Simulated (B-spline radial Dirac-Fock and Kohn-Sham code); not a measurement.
# Photoemission from Pa at Ga Kα (9251.7 eV), detector at θ = 45°, φ = 0°

System: neutral protactinium in the configuration [Rn] 5f2 6d1 7s2. Calculated with a B-spline atomic structure program, using Dirac-Hartree-Slater photoionisation with a Latter tail; cross sections with all multipoles, angular parameters from the dipole term and its interference with E2. Thresholds are tabulated edges, those marked * orbital energies of the model. For linearly polarised light dσ/dΩ = σ/(4π) [1 + β P₂(cos θ) + (δ + γ cos²θ) sin θ cos φ], with θ from the polarisation vector and φ the angle between the beam and the projection of the electron momentum on the plane normal to the polarisation. The dipole factor is 1 + βP₂ and the non-dipole term is the rest of the bracket. Open shells are filled statistically over j.

```
subshell  threshold (eV)   σ (kb)     β      γ       δ  dipole factor  non-dipole term  dσ/dΩ (kb/sr)
      3s          5367.0     5.87  1.82   0.43  -0.006          1.456           +0.150          0.750
   3p1/2          5001.0     8.61  1.57   0.01  -0.002          1.392           +0.003          0.956
   3p3/2          4174.0     16.6  1.66  -0.02   0.026          1.415           +0.011           1.88
   3d3/2          3611.0     13.1  1.32   0.75   0.136          1.329           +0.361           1.76
   3d5/2          3442.0     16.8  1.23   0.87   0.137          1.308           +0.405           2.28
      4s          1387.0     1.83  1.85  -0.04  -0.007          1.462           -0.018          0.210
   4p1/2          1224.0     2.34  1.67   0.13  -0.008          1.417           +0.042          0.271
   4p3/2          1007.0     4.20  1.76   0.20   0.024          1.440           +0.089          0.511
   4d3/2           743.0     2.77  1.39   1.05   0.112          1.346           +0.449          0.395
   4d5/2           708.0     3.54  1.23   1.10   0.124          1.308           +0.478          0.503
   4f5/2           371.0    0.515  0.85   1.52   0.351          1.213           +0.787         0.0819
   4f7/2           360.0    0.619  0.81   1.52   0.364          1.203           +0.795         0.0985
      5s           310.0    0.479  1.85  -0.09  -0.007          1.463           -0.038         0.0543
   5p1/2           232.0    0.560  1.68   0.19  -0.009          1.420           +0.060         0.0659
   5p3/2           187.0    0.976  1.78   0.26   0.023          1.444           +0.110          0.121
   5d3/2           94.00    0.520  1.39   1.10   0.107          1.348           +0.464         0.0750
   5d5/2           94.00    0.660  1.23   1.14   0.122          1.307           +0.490         0.0943
   5f5/2           6.96*  0.00668  0.84   1.52   0.347          1.210           +0.784        0.00106
   5f7/2           6.10*  0.00782  0.80   1.52   0.360          1.200           +0.791        0.00124
      6s          49.46*   0.0989  1.85  -0.10  -0.007          1.463           -0.042         0.0112
   6p1/2          32.05*   0.0988  1.68   0.20  -0.009          1.420           +0.064         0.0117
   6p3/2          23.24*    0.159  1.78   0.28   0.023          1.445           +0.114         0.0197
   6d3/2           4.28*  0.00385  1.39   1.10   0.106          1.348           +0.466       0.000555
   6d5/2           3.73*  0.00443  1.23   1.15   0.121          1.307           +0.491       0.000634
      7s           5.43*   0.0103  1.85  -0.11  -0.007          1.463           -0.042        0.00117
```
